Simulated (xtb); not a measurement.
Br$_{3}$Sb, charge -1, doublet, geometry from GFN2-xTB (a state made from the parent by changing its charge; the spin is typed, not shown lowest). Base run: GFN1-xTB (xtb).

Geometry (Å):
```xyz
4

Sb     0.4844    -0.1407     0.0231
Br    -0.1387    -2.9073     0.0013
Br     1.4383     2.5297     0.0606
Br    -2.0054     0.5827    -0.0956
```
Charge -1, spin multiplicity 2.
All else is at xtb's defaults.
Base energy -14.48413 Eh.

Each row names what was changed in the base input (with any setting that the change needs).

```csv
change,ΔE vs base (kcal/mol),SCF cycles
base,0.000,15
charge = -2; multiplicity = 1,34.25,16
charge = 1; multiplicity = 2,489.0,14
charge = 0; multiplicity = 3,185.7,14
charge = 0; multiplicity = 1,145.6,12
charge = -1; multiplicity = 6,244.3,38
charge = -1; multiplicity = 4,107.7,21
```

All states are at the same geometry, so the differences are vertical. In GFN-xTB differences between charges lack an empirical shift and aren't ionisation energies, and spin states lack spin polarisation.
